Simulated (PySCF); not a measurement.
## How the electrostatic solvation energy scales with the dielectric constant

System: fluoro(propyl)silane, C$_{3}$H$_{9}$FSi (SMILES CCC[SiH2]F), singlet, geometry from GFN2-xTB. Level: PySCF with M062X/6-31G. Sums are taken with unrounded values, so a last digit can differ.

IEF-PCM at a fixed geometry gives E(solvent) - E(gas) = -3.67 kcal/mol in dimethylsulfoxide (ε = 46.826). Other solvents: methanol (ε = 32.613), 2-propanol (ε = 19.264), dichloromethane (ε = 8.93).

Estimate the other solvents by scaling with f(ε) = (ε - 1)/(2ε + 1) (Onsager, for a dipole).

f = 0.4842 for dimethylsulfoxide; each estimate is -3.67 × f(ε)/0.4842.
| solvent | f(ε) | estimate (kcal/mol) | IEF-PCM run (kcal/mol) |
|---|---|---|---|
| methanol | 0.4774 | -3.61 | -3.61 |
| 2-propanol | 0.4621 | -3.50 | -3.50 |
| dichloromethane | 0.4205 | -3.18 | -3.18 |
The scaling leaves out higher multipoles, the cavity's shape and the solute's polarisation. Cavity and dispersion terms are in neither column.
